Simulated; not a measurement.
Values are calculated unless marked as measured or tabulated.
Question: Coulomb parameter of the 5d shell of the gold ion Au3+ in the model configuration [Xe] 4f14 5d7 6s1, as a second difference U = [E(n + 0.5) + E(n - 0.5) - 2 E(n)] / (0.5)^2 with all orbitals relaxed. "Bare": the charge of the atom changes with n. "Screened": the 6s shell takes up the change at fixed total charge, which measures U(5d,5d) + U(6s,6s) - 2 U(5d,6s). Code: a radial shooting solver on a logarithmic mesh with Libxc functionals. Model: scalar-relativistic Kohn-Sham, PBE, spin-unpolarised, spherical densities, finite nucleus; Fermi nuclear charge, rms radius 5.4371 fm. Estimate both.

Answer: U(bare) = 14.081 eV, U(screened by 6s) = 1.437 eV, against the Slater integral F0(5d,5d) = 17.476 eV with frozen orbitals.

Cost: 5 timed runs behind this took 0.16 s of wall time each, on one thread (processor not recorded).
